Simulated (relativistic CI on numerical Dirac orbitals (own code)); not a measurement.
Method of calculation: Dirac-Coulomb-Breit CI, KLI orbitals optimised for each configuration, QED by a radiative potential, unscaled Slater integrals (own radial code, finite nucleus).

The strongest absorption lines from the ground level of an ion, among the configurations computed and to levels below about 2700 eV (vacuum wavelength in nm, gf): 0.76203 (0.0028), 1.0985 (0.81), 1.1003 (1.5), 1.1196 (0.018), 1.1358 (0.59), 1.1738 (0.2), 1.1845 (0.002).

(1) Which ion is it?
A. Cn XCII
B. Cn XC
C. Cn LXXXVIII
D. Cf LXXVI

Results:

(1) B. Cn XC has 23 electrons and the ground level 3s²3p⁶3d⁵ ²D5/2; the strongest line goes to 3s²3p⁵3d⁶ ²D°5/2. The pattern of lines fixes the number of electrons, and along that sequence the line energies rise steadily with the charge (about as its square where n changes within one kind of shell, about linearly where n is kept but much faster in heavy ions where fine structure, which grows about as Z⁴, sets the gap, and irregularly where shells cross), which fixes Z. Configurations outside the model, such as inner-shell arrays, can give stronger lines. At this charge energies of transitions that change n are usually good to better than 1 %, and those within a shell (Δn = 0) to a few per cent.

LS names give the leading component of a level, which can be under half, so a name can repeat, a term be missing and a line seem to break the LS rules.

Cost: the calculation behind this took 1.8 s of wall time on one thread (processor not recorded).
